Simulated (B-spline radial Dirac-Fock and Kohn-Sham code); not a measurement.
**Auger decay of the 1s hole in Fr⁷⁺**

System: the Fr⁷⁺ ion, configuration 1s2 2s2 2p6 3s2 3p6 3d10 4s2 4p6 4d10 4f14 5s2 5p6 5d10 6s2.

The computed values come from an atomic code on a B-spline grid: independent-particle rates on relativistic LDA orbitals of the hole state (multipoles up to L = 3, Coulomb Auger matrix elements, transition energies from Dirac-Fock). Kinetic energies are configuration averages from the vacuum level; the two-hole energies are estimated from single-hole states. The rates lack the Breit term, which in heavy atoms raises K-L1L1 and K-L1L2.

```tsv
transition	kinetic energy (eV)	width (meV)	share (%)
K-L1L1	63460.5	174	9.2
K-L1L2	64206.0	266	14.1
K-L2L2	64855.2	20.6	1.1
K-L1L3	67111.0	171	9.1
K-L2L3	67791.5	383	20.3
K-L3L3	70691.4	132	7.0
K-L1M1	77623.1	70.8	3.8
K-L1M2	77939.5	61.5	3.3
K-L2M1	78352.1	43.6	2.3
K-L1M3	78612.3	41.2	2.2
K-L2M3	79345.4	77.6	4.1
K-L1N1	81180.7	18.4	1.0
K-L3M1	81231.9	27.2	1.4
K-L3M2	81552.5	68.2	3.6
K-L3M3	82229.2	54.2	2.9
K-L2N3	82236.8	19.1	1.0
```

The listed channels hold 87 % of the non-radiative rate. Summed by principal shells, of 1.88 eV in all: KLL 60.9 %, KLM 26.2 %, KLN 6.6 %, KMM 2.7 %, KLO 1.5 %, KMN 1.3 %.
